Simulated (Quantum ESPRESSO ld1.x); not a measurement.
Results of a calculation; reference values are marked as such.
Cs47+, configuration [He] 2s2 2p4 (the NIST ground configuration).

Code: ld1.x of Quantum ESPRESSO 7.5. Model: scalar-relativistic Kohn-Sham, LDA (Slater exchange, Perdew-Zunger correlation), spin-polarised, spherical densities, point nucleus; open shells are filled with parallel spins first.

Energy parts (hartree):
part                      energy
total                  -5178.826
kinetic                 5549.323
electron-nucleus      -11043.309
Hartree                  388.045
exchange-correlation     -72.885

Orbitals (lengths in bohr, moments of r in powers of bohr):
orbital  occ.  eigenvalue (hartree)      <r^4>      <r^2>      <r>
1s up       1            -1453.8190  2.228e-06  0.0009227  0.02608
1s down     1            -1452.8632  2.224e-06  0.0009218  0.02607
2s up       1             -330.7014  0.0003224    0.01386   0.1086
2s down     1             -329.3645  0.0003248    0.01391   0.1088
2p up       3             -312.4150  0.0002236    0.01079  0.09435
2p down     1             -310.8115  0.0002260    0.01084  0.09456

The highest occupied level is 2p down at -8457.6 eV. The density falls to 0.001 e/bohr^3 at r = 0.41 bohr. Spin moment in Bohr magnetons: 2. Summed over all electrons, <r^2> = 0.07280 bohr^2, which gives a Langevin (diamagnetic) susceptibility term of -0.0577 x 10^-6 cm^3/mol.

Time and hardware: the run behind this needed 0.6 s of wall time on one thread (processor not recorded).
